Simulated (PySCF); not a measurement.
PySCF input for Al(H)3(OMe2) (C₂H₉AlO), SMILES COC.[AlH3] (of its parts, which are bonded in the computed structure), neutral, multiplicity 1, PBE-D3(BJ)/def2-SVP. The structure is a stationary point at PBE-D3(BJ)/def2-SVP.

```python
import numpy as np
from pyscf import gto, scf, dft, df
from pyscf.hessian import thermo

mol = gto.M(
    atom='''
    Al   -1.55534875   -0.03097464    0.00000000
    H    -1.89403285    0.70791291    1.39317589
    H    -1.89403286    0.70791291   -1.39317588
    H    -1.58664803   -1.64856647    0.00000000
    C     1.16531052   -0.05554407   -1.20216225
    O     0.44846070    0.25813892    0.00000000
    C     1.16531053   -0.05554407    1.20216224
    H     1.36601286   -1.14693798   -1.26518854
    H     0.52410368    0.25776283   -2.04601376
    H     2.12130127    0.50758938   -1.22147174
    H     2.12130127    0.50758938    1.22147174
    H     1.36601286   -1.14693799    1.26518854
    H     0.52410368    0.25776283    2.04601376
    ''',
    basis='def2-SVP',
    charge=0,
    spin=0,
    max_memory=1600,
    verbose=3,
)
mf = dft.RKS(mol, xc='pbe').density_fit(auxbasis='def2-universal-jkfit')
mf.disp = 'd3bj'
mf.grids.level = 3
mf.conv_tol = 1e-11
mf.max_cycle = 100
mf.kernel()

# [left out here: the lines that compute and print the analytic Hessian (its translational invariance restored by hand, since the grid's response is missing), thermochemistry and intensities]
```

Program output:

```
converged SCF energy = -398.718669248586

WARN: DFTD3 does not support analytical Hessian, using finite difference


WARN: Mole.unit (angstrom) is changed to Bohr

Mode                                 0                   1                   2
Irrep
Freq [cm^-1]                       87.6382            107.8837            198.1226
Reduced mass [au]                   1.1743              1.7649              1.0261
Force const [Dyne/A]                0.0053              0.0121              0.0237
Char temp [K]                     126.0918            155.2207            285.0543
Normal mode                   x     y     z       x     y     z       x     y     z
       0  Al                -0.00  0.00 -0.03    0.04 -0.03 -0.00    0.00 -0.00  0.01
       1   H                 0.04 -0.44  0.22   -0.06 -0.08 -0.00    0.02  0.02  0.00
       2   H                -0.04  0.44  0.22   -0.06 -0.08  0.00   -0.02 -0.02  0.00
       3   H                -0.00  0.00 -0.55    0.27 -0.04 -0.00    0.00 -0.00  0.03
       4   C                -0.04 -0.06  0.02   -0.05 -0.03  0.00   -0.00 -0.03 -0.00
       5   O                -0.00 -0.00  0.02    0.02  0.14  0.00    0.00  0.00 -0.01
       6   C                 0.04  0.06  0.02   -0.05 -0.03 -0.00    0.00  0.03 -0.00
       7   H                -0.07 -0.07  0.05   -0.33 -0.08 -0.00   -0.36 -0.08 -0.17
       8   H                -0.06 -0.08  0.02    0.04  0.14 -0.00    0.18  0.33 -0.00
       9   H                -0.03 -0.08 -0.04    0.10 -0.28  0.02    0.19 -0.34  0.18
      10   H                 0.03  0.08 -0.04    0.10 -0.28 -0.02   -0.19  0.34  0.18
      11   H                 0.07  0.07  0.05   -0.33 -0.08  0.00    0.36  0.08 -0.17
      12   H                 0.06  0.08  0.02    0.04  0.14  0.00   -0.18 -0.33 -0.00
Mode                                 3                   4                   5
Irrep
Freq [cm^-1]                      209.5577            239.3517            296.6029
[...]
       4   C                -0.01 -0.01 -0.11    0.03  0.08 -0.01    0.09 -0.03  0.04
       5   O                 0.00  0.00  0.14   -0.03 -0.08  0.00   -0.10  0.03  0.00
       6   C                 0.01  0.01 -0.11    0.03  0.08  0.01    0.09 -0.03 -0.04
       7   H                 0.12  0.00  0.14   -0.27  0.01  0.31   -0.15 -0.05 -0.22
       8   H                 0.18 -0.03 -0.25   -0.04 -0.19 -0.06   -0.20  0.06  0.29
       9   H                -0.01 -0.01  0.26    0.20 -0.22 -0.24    0.01  0.09 -0.28
      10   H                 0.01  0.01  0.26    0.20 -0.22  0.24    0.01  0.09  0.28
      11   H                -0.12 -0.00  0.14   -0.27  0.01 -0.31   -0.15 -0.05  0.22
      12   H                -0.18  0.03 -0.25   -0.04 -0.19  0.06   -0.20  0.06 -0.29
Mode                                18                  19                  20
Irrep
Freq [cm^-1]                     1386.3498           1405.4113           1405.8915
Reduced mass [au]                   1.1086              1.0948              1.0450
Force const [Dyne/A]                1.2554              1.2741              1.2169
Char temp [K]                    1994.6486           2022.0739           2022.7649
Normal mode                   x     y     z       x     y     z       x     y     z
       0  Al                 0.00  0.00  0.00    0.00  0.00 -0.00   -0.00 -0.00 -0.00
       1   H                -0.02  0.01  0.01    0.01 -0.01 -0.01    0.00 -0.01  0.00
       2   H                 0.02 -0.01  0.01    0.01 -0.01  0.01   -0.00  0.01  0.00
       3   H                -0.00  0.00 -0.01   -0.01  0.00  0.00    0.00 -0.00  0.00
       4   C                -0.02  0.00  0.05   -0.02 -0.01  0.05   -0.01  0.04  0.01
       5   O                 0.00  0.00  0.05    0.01 -0.01  0.00   -0.00  0.00  0.01
       6   C                 0.02 -0.00  0.05   -0.02 -0.01 -0.05    0.01 -0.04  0.01
       7   H                 0.08  0.03 -0.26   -0.09 -0.01 -0.10    0.18  0.07 -0.33
       8   H                 0.36 -0.04 -0.26    0.42  0.06 -0.26   -0.18 -0.36 -0.01
       9   H                 0.00 -0.04 -0.40   -0.13  0.16 -0.38    0.19 -0.31  0.19
      10   H                -0.00  0.04 -0.40   -0.13  0.16  0.38   -0.19  0.31  0.19
      11   H                -0.08 -0.03 -0.26   -0.10 -0.01  0.10   -0.18 -0.07 -0.33
      12   H                -0.36  0.04 -0.26    0.42  0.06  0.26    0.18  0.36 -0.01
Mode                                21                  22                  23
Irrep
Freq [cm^-1]                     1412.8567           1420.4843           1439.0544
Reduced mass [au]                   1.0420              1.0602              1.0842
Force const [Dyne/A]                1.2255              1.2605              1.3228
Char temp [K]                    2032.7863           2043.7607           2070.4789
Normal mode                   x     y     z       x     y     z       x     y     z
       0  Al                 0.00 -0.00 -0.00    0.00 -0.00  0.00    0.00  0.00  0.00
       1   H                 0.00 -0.00  0.00    0.00  0.00 -0.01   -0.01 -0.01 -0.00
       2   H                -0.00  0.00  0.00    0.00  0.00  0.01   -0.01 -0.01  0.00
       3   H                -0.00  0.00  0.01   -0.01  0.00 -0.00    0.00  0.02  0.00
       4   C                 0.04  0.00  0.01    0.00  0.03  0.03   -0.04  0.01  0.03
       5   O                 0.00  0.00  0.01    0.01  0.01 -0.00   -0.03  0.01 -0.00
       6   C                -0.04 -0.00  0.01    0.00  0.03 -0.03   -0.04  0.01 -0.03
       7   H                -0.43 -0.07 -0.21   -0.13  0.02 -0.43    0.43  0.10 -0.16
       8   H                 0.04 -0.31 -0.12   -0.02 -0.47 -0.14    0.01  0.03  0.02
       9   H                -0.15  0.29  0.16    0.04 -0.04  0.15    0.20 -0.38 -0.22
      10   H                 0.15 -0.29  0.16    0.04 -0.04 -0.15    0.20 -0.38  0.22
      11   H                 0.43  0.07 -0.21   -0.13  0.02  0.43    0.43  0.10  0.16
      12   H                -0.04  0.31 -0.12   -0.02 -0.47  0.14    0.01  0.03 -0.02
Mode                                24                  25                  26
Irrep
Freq [cm^-1]                     1802.7102           1821.5695           1827.0021
Reduced mass [au]                   1.0515              1.0580              1.0148
Force const [Dyne/A]                2.0134              2.0684              1.9957
Char temp [K]                    2593.6987           2620.8329           2628.6492
Normal mode                   x     y     z       x     y     z       x     y     z
       0  Al                 0.00 -0.04  0.00   -0.00  0.00  0.04    0.01 -0.01  0.00
       1   H                -0.04  0.07  0.17    0.15 -0.32 -0.59   -0.14  0.31  0.58
       2   H                -0.04  0.07 -0.17   -0.15  0.32 -0.59   -0.14  0.31 -0.58
       3   H                 0.03  0.94  0.00    0.00  0.00  0.02   -0.00 -0.28  0.00
       4   C                 0.00 -0.00 -0.00   -0.00 -0.00  0.00   -0.00  0.00  0.00
       5   O                -0.00 -0.00  0.00   -0.00 -0.00  0.00    0.00 -0.00 -0.00
       6   C                 0.00 -0.00  0.00    0.00  0.00  0.00   -0.00  0.00 -0.00
       7   H                -0.01 -0.00  0.00    0.00  0.00 -0.00    0.00  0.00 -0.01
       8   H                 0.00 -0.00 -0.00    0.01 -0.00 -0.01    0.00 -0.00 -0.00
       9   H                -0.00  0.01  0.00   -0.00  0.00 -0.01    0.00 -0.00 -0.01
      10   H                -0.00  0.01 -0.00    0.00 -0.00 -0.01    0.00 -0.00  0.01
      11   H                -0.01 -0.00 -0.00   -0.00 -0.00 -0.00    0.00  0.00  0.01
      12   H                 0.00 -0.00  0.00   -0.01  0.00 -0.01    0.00 -0.00  0.00
Mode                                27                  28                  29
Irrep
Freq [cm^-1]                     2953.8902           2958.9023           3045.7761
Reduced mass [au]                   1.0323              1.0343              1.1070
Force const [Dyne/A]                5.3071              5.3351              6.0507
Char temp [K]                    4249.9904           4257.2016           4382.1936
Normal mode                   x     y     z       x     y     z       x     y     z
       0  Al                -0.00 -0.00  0.00    0.00  0.00 -0.00   -0.00  0.00  0.00
       1   H                -0.00  0.00 -0.00   -0.00 -0.00  0.00   -0.00 -0.00 -0.00
       2   H                 0.00 -0.00 -0.00   -0.00 -0.00 -0.00   -0.00 -0.00  0.00
       3   H                 0.00  0.00 -0.00   -0.00 -0.00 -0.00    0.00 -0.00 -0.00
       4   C                -0.02  0.02  0.02   -0.02  0.02  0.02    0.03  0.06 -0.00
       5   O                 0.00 -0.00  0.00   -0.00  0.00  0.00    0.00 -0.00 -0.00
       6   C                 0.02 -0.02  0.02   -0.02  0.02 -0.02    0.03  0.06  0.00
       7   H                 0.08 -0.48 -0.02    0.08 -0.49 -0.03    0.08 -0.43 -0.02
       8   H                -0.16  0.08 -0.20   -0.15  0.08 -0.20    0.04 -0.01  0.05
       9   H                 0.35  0.22 -0.00    0.35  0.21 -0.01   -0.43 -0.25  0.00
      10   H                -0.35 -0.22 -0.00    0.35  0.21  0.01   -0.43 -0.25 -0.00
      11   H                -0.08  0.49 -0.02    0.08 -0.49  0.03    0.08 -0.43  0.02
      12   H                 0.16 -0.08 -0.20   -0.15  0.08  0.20    0.04 -0.01 -0.05
Mode                                30                  31                  32
Irrep
Freq [cm^-1]                     3051.4185           3106.4999           3106.6397
Reduced mass [au]                   1.1090              1.1049              1.1059
Force const [Dyne/A]                6.0838              6.2821              6.2885
Char temp [K]                    4390.3118           4469.5616           4469.7628
Normal mode                   x     y     z       x     y     z       x     y     z
       0  Al                 0.00 -0.00  0.00   -0.00  0.00 -0.00   -0.00  0.00  0.00
       1   H                -0.00  0.00 -0.00    0.00 -0.00  0.00    0.00 -0.00 -0.00
       2   H                 0.00 -0.00 -0.00   -0.00  0.00  0.00    0.00 -0.00  0.00
       3   H                -0.00  0.00 -0.00    0.00 -0.00  0.00    0.00 -0.00 -0.00
       4   C                 0.03  0.06 -0.00   -0.05  0.02 -0.04    0.05 -0.02  0.04
       5   O                 0.00  0.00  0.00    0.00 -0.00 -0.00    0.00 -0.00  0.00
       6   C                -0.03 -0.06 -0.00    0.05 -0.02 -0.04    0.05 -0.02 -0.04
       7   H                 0.08 -0.44 -0.01    0.02 -0.14 -0.01   -0.02  0.14  0.01
       8   H                 0.04 -0.01  0.05    0.36 -0.18  0.47   -0.36  0.18 -0.48
       9   H                -0.43 -0.25 -0.00    0.18  0.11 -0.00   -0.18 -0.11  0.00
      10   H                 0.43  0.25 -0.00   -0.18 -0.12 -0.00   -0.17 -0.11 -0.00
      11   H                -0.08  0.44 -0.01   -0.02  0.14 -0.01   -0.02  0.14 -0.01
      12   H                -0.04  0.01  0.05   -0.36  0.18  0.48   -0.36  0.18  0.47
temperature 298.1500 [K]
pressure 101325.00 [Pa]
Rotational constants [GHz] 8.21670 3.82133 2.84957
Symmetry number 1
Zero-point energy (ZPE) 0.09932 [Eh]   260760.436 [J/mol]
                           tot       elec      trans        rot        vib
Entropy [J/mol/K]       344.950      0.000    162.770    107.480     74.700
Cv [J/mol/K]            106.664      0.000     12.472     12.472     81.720
Cp [J/mol/K]            114.978      0.000     20.786     12.472     81.720
Internal energy [J/mol]                      3718.434   3718.434 273147.783
Internal energy [Eh]   -398.61180  -398.71867
Enthalpy [J/mol]                             6197.391   3718.434 273147.783
Enthalpy [Eh]          -398.61086
Gibbs free energy [J/mol]                  -42332.369 -28326.684 250875.918
Gibbs free energy [Eh] -398.65003
mode   freq/cm-1   IR/(km/mol)
   1       87.64         0.725
   2      107.88         2.160
   3      198.12         0.032
   4      209.56         2.475
   5      239.35         1.097
   6      296.60         9.774
   7      451.59        26.630
   8      496.58        24.743
   9      501.31        18.315
  10      738.32       531.055
  11      746.04       180.762
  12      753.40       164.702
  13      912.84        36.413
  14     1070.32        53.959
  15     1117.68         1.323
  16     1140.01        70.662
  17     1156.61         3.817
  18     1227.42         2.245
  19     1386.35         4.987
  20     1405.41         6.907
  21     1405.89         6.450
  22     1412.86        12.093
  23     1420.48        19.230
  24     1439.05         7.412
  25     1802.71       258.326
  26     1821.57       289.057
  27     1827.00        54.193
  28     2953.89        20.924
  29     2958.90        35.535
  30     3045.78        34.317
  31     3051.42         0.133
  32     3106.50         0.154
  33     3106.64         0.647
max |gradient| / (hartree/bohr): 4.7357990749846564e-05
APT charges: [ 1.1664 -0.3924 -0.3924 -0.3898  0.3815 -0.8321  0.3815 -0.0093  0.0594
 -0.0114 -0.0114 -0.0093  0.0594]
```

The run converged.
